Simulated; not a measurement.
A set of 12 reactions (group exchange), with CCSD(T)/CBS values in kJ/mol:

```csv
reaction,ΔE
`BCSBO` + `[CH3][ZnH]` → `BC[CH2][ZnH]` + `OBS`,39.2
`N[SiH](N)[Ga]([F])[Cl]` + `NCF` → `[F][Ga]([F])[Cl]` + `NC[SiH](N)N`,-62.9
`C[CH](C)[SnH3]` + `[SiH3][AlH][CH2]CCl` → `[SiH3][AlH][SnH3]` + `CC(C)CCCl`,-49.3
`FCO[SiH3]` + `COBS` → `[SiH3]OBS` + `COCF`,-11.0
`O[SiH2]C[SiH2]S` + `BOCF` → `FCOB[SiH2]S` + `C[SiH2]O`,31.2
`ClB[TeH]` + `[CH3][ZnH]` → `[CH3][Zn][TeH]` + `BCl`,-69.3
`CC[CH2][SbH2]` + `OC(O)=CCl` → `CC(Cl)=C(O)O` + `C[CH2][SbH2]`,6.6
`BO[SiH]([SiH3])Cl` + `O[SiH3]` → `O[SiH2][SiH]([SiH3])Cl` + `BO`,88.1
`C[O][Sn]([Cl])([Cl])[SeH]` + `C=C(C)O` → `C=C(C)[SeH]` + `C[O][Sn]([OH])([Cl])[Cl]`,48.9
`[NH2][Mo](=[O])([F])=[S]` + `CC1C=CCC1` → `[CH3][Mo]([NH2])(=[O])=[S]` + `FC1C=CCC1`,141.5
`C[O][AlH][GeH3]` + `CF` → `F[CH2][AlH][GeH3]` + CH₃OH,163.8
`[F][In]([F])[F]` + `CC` → `C[CH2][In]([F])[F]` + H–F,30.9
```

Calculated with an electronic-structure code (gas phase, PBE0-D4/def2-TZVP geometries, no zero-point term in ΔE). CCSD(T)/CBS adds triple-zeta CCSD(T) − MP2 to the extrapolated MP2 energy (def2 sets, frozen cores). This one scheme is used for every species. DFT in def2-TZVPP. B3LYP here is the variant with VWN-RPA as its local correlation; programs differ in this. Elements past krypton have def2 core potentials. For Ga, Ge, In, Mo, Sb, Se, Sn, Te outer-core shells are correlated without core-valence functions, which leaves a few kJ/mol of doubt a bond. Scalar relativity is left out up to krypton. Each species was taken in one conformer, which may not be the lowest. Close contacts that the SMILES don't draw, and that count in the energies: S···B 2.14 Å in `BCSBO`.

Give the mean, mean absolute and largest difference (level minus CCSD(T)/CBS, kJ/mol) for: PBE-D4, PBE0-D4, B3LYP-D4, ωB97X-V, ωB97M-V, B2PLYP, PBE, PBE0, HF/def2-TZVPP, MP2/def2-TZVPP, SCS-MP2/def2-TZVPP, CCSD(T)/def2-TZVPP, SCS-MP2/def2-QZVPP, HF/CBS(def2). (Estimate.)

The calculation gave: 
```csv
level,mean,mean absolute,largest
PBE-D4,2.2,11.2,-28.5
PBE0-D4,0.9,7.7,-19.5
B3LYP-D4,3.0,5.0,17.3
ωB97X-V,1.9,4.4,15.1
ωB97M-V,2.6,3.1,9.1
B2PLYP,2.9,4.0,11.5
PBE,2.2,11.3,27.2
PBE0,0.9,7.8,17.5
HF/def2-TZVPP,0.3,15.4,-36.7
MP2/def2-TZVPP,1.9,7.1,-17.8
SCS-MP2/def2-TZVPP,1.8,6.3,-15.2
CCSD(T)/def2-TZVPP,0.0,2.8,9.5
SCS-MP2/def2-QZVPP,1.8,5.7,-13.4
HF/CBS(def2),0.8,16.1,38.0
```

The largest T1 diagnostic in the set is 0.025, for `[CH3][Mo]([NH2])(=[O])=[S]` (customary mark 0.02).

CCSD(T)/CBS is a level of theory with its own doubt, and the functionals carry their triple-zeta basis error, so these figures describe this set and don't rank the functionals.

Wall-clock times of runs on species here (2 to 17 atoms): PBE-D4/def2-TZVPP single point (47 runs), 0.2 to 20 s each on 2 to 4 threads, plus one NVIDIA H100 GPU for 6 of the runs; B97M-V/def2-TZVPP single point (34 runs), 0.45 to 21 s each on 2 to 4 threads, plus one NVIDIA H100 GPU for 3 of the runs; MP2/def2-QZVPP single point (36 runs), 3.8 to 79 s each on 2 to 4 threads, plus one NVIDIA H100 GPU for 7 of the runs; PBE0-D4/def2-TZVP vibrational analysis (33 runs), 1.2 s to 7.9 min each on 2 to 4 threads, plus one NVIDIA H100 GPU for 3 of the runs. They ran on various AMD EPYC, Arm Neoverse and Intel Xeon processors (where recorded). Some hosts and some GPUs were shared, and the program was a development build.
